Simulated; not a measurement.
Results of a calculation; reference values are marked as such.
Numerical settings for neutral darmstadtium, [Rn] 5f14 6d9 7s1. Level of theory: scalar-relativistic Kohn-Sham, LDA (Slater exchange, Perdew-Wang correlation), spin-polarised, spherical densities, point nucleus; open shells are filled with parallel spins first (spin-orbit coupling, left out, can overturn this in heavy ions) (a radial shooting solver on a logarithmic mesh with Libxc functionals). The defaults (mesh step 0.008 in ln r, mesh end at 40 bohr or more with all orbitals vanishing there, Anderson mixing 0.5 over 9 steps, residual threshold near 1e-9 with the energy settled to 1e-9 hartree or 1e-11 of itself, here a cap of 57 iterations) give E = -44780.004 hartree and 6d at -5.480 eV in 15 iterations. Run on one thread of a shared host, so times are rough (Arm Neoverse N1): 0.53 s of CPU time, 0.54 s wall, 15 iterations on 2728 mesh points. Changes against that run (0 stands for a change within the tolerance of the run):

setting                     iterations         converged  E (mhartree)  e(6d) (meV)  CPU (s)
mesh step in ln r 0.05              15               yes          +1.2      -0.0154     0.12
mesh step in ln r 0.005             15               yes             0            0     0.84
mesh step in ln r 0.08               2                no      diverged            -     0.04
mesh end (bohr) 8                   15               yes         +1.11          +65      0.5
mesh end (bohr) 1                   14  level above zero     +5.06e+05    +9.34e+05     0.38
residual threshold 0.01             10               yes      -0.00209        -3.02     0.41
residual threshold 1e-13            23               yes             0            0     0.63
mixing 2.5                          18               yes             0            0     0.63
linear mixing, mixing 0.5           30               yes             0            0     0.87
linear mixing, mixing 0.05          57                no          -391         -247      1.9
mixing history 20                   19               yes             0            0     0.61
iteration cap 5                      5                no         +1.45         -105     0.22

Settled on a wrong energy, with an occupied level pushed above zero by the early mesh end: mesh end (bohr) 1 (+506 hartree). Apart from these: settings that end as converged yet miss the energy by more than 1 mhartree: mesh step in ln r 0.05 (+0.0012 hartree); mesh end (bohr) 8 (+0.00111 hartree). A mesh that ends early acts as a hard wall.
